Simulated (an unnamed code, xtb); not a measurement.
Species: SiCl2, net charge 0, singlet state. SMILES: Cl[Si]Cl

Atoms: Si1, Cl2, Cl3. Bonds: Si1-Cl2, Si1-Cl3.

Optimised bond lengths (Å) and angles (degrees) at several levels: GFN2-xTB with xtb; r2SCAN/def2-TZVP with the unnamed code; B3LYP-D3(BJ)/def2-TZVP with the unnamed code.

```json
[
 {"coordinate": "Si1-Cl2", "GFN2-xTB": "2.052", "r2SCAN/def2-TZVP": "2.083", "B3LYP-D3(BJ)/def2-TZVP": "___"},
 {"coordinate": "Cl2-Si1-Cl3", "GFN2-xTB": "101.1", "r2SCAN/def2-TZVP": "101.5", "B3LYP-D3(BJ)/def2-TZVP": "___"}
]
```

Task: Fill in the missing entries.

Result: 
- Si1-Cl2, B3LYP-D3(BJ)/def2-TZVP: 2.094
- Cl2-Si1-Cl3, B3LYP-D3(BJ)/def2-TZVP: 101.7
